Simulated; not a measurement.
Task: Am+, configuration [Rn] 5f7 7s1. All-electron calculation, Dirac Kohn-Sham, Wu-Cohen GGA, spin-unpolarised, spherical densities, point nucleus; open shells fill j = l - 1/2 first. Program: a radial shooting solver on a logarithmic mesh with Libxc functionals.

Spin-orbit splittings of the eigenvalues, e(l+1/2) - e(l-1/2), with zeta = 2 splitting/(2l+1) and mean radii in bohr:

| shell | occ. | splitting (eV) | zeta (eV) | <r> j=l-1/2 | <r> j=l+1/2 |
|---|---|---|---|---|---|
| 2p | 6 | 4499 | 3000 | 0.04332 | 0.05398 |
| 3p | 6 | ? | ? | 0.1314 | 0.1505 |
| 3d | 10 | 208.0 | 83.20 | 0.1295 | 0.1351 |
| 4p | 6 | 277.0 | 184.7 | 0.3015 | 0.3388 |
| 4d | 10 | 50.34 | 20.14 | 0.3342 | 0.3452 |
| 4f | 14 | 13.48 | 3.851 | 0.3314 | 0.3367 |
| 5p | 6 | 68.16 | 45.44 | 0.6494 | 0.7294 |
| 5d | 10 | 10.12 | 4.048 | 0.8097 | 0.8379 |
| 5f | 7 | 1.145 | 0.3271 | 1.334 | 1.390 |
| 6p | 6 | 10.56 | 7.040 | 1.560 | 1.822 |

Estimate the 3p splitting.

Result: 1046 eV (zeta = 697.0 eV).

Time and hardware: the calculation behind this took 0.23 s (wall time) on one thread (processor not recorded).
